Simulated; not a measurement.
A geometry optimisation was started from the structure below. WF3Cl3, start shape: octahedral, trans Cl/Cl, Cl/F, F/F.

```xyz
7

W      0.0664     0.0000     0.0000
F      0.0664     0.0000     2.2637
F      0.0664     0.0000    -2.2637
F      2.3301     0.0000     0.0000
Cl     0.0664     2.7288     0.0000
Cl    -2.6624     0.0000     0.0000
Cl     0.0664    -2.7288     0.0000
```
Charge 0, spin multiplicity 1.

What does the optimisation end at, by B3LYP (VWN5)/def2-TZVP with def2 ECPs, restricted?

After 7 energy evaluations the energy has fallen by 8.02 eV and the intended bonds are there, in a shape that is octahedral, trans Cl/Cl, Cl/F, F/F. The end point (C2v): minimum.

Final geometry:
```xyz
7

W      0.0291     0.0000     0.0000
F      0.0597     0.0000     1.8539
F      0.0597     0.0000    -1.8539
F      1.8942     0.0000     0.0000
Cl     0.1083     2.2992     0.0000
Cl    -2.2597     0.0000     0.0000
Cl     0.1083    -2.2992     0.0000
```

Spin–orbit coupling is left out, which matters for heavy atoms. Bonds are judged by distance (1.2 times the sum of covalent radii, 1.32 for bridging hydrogen, 1.5 where pieces are held stiffly; atoms across a flat four-ring of two O, N, S or halogen bridges, and doubly bridged s-block atoms, are not joined).
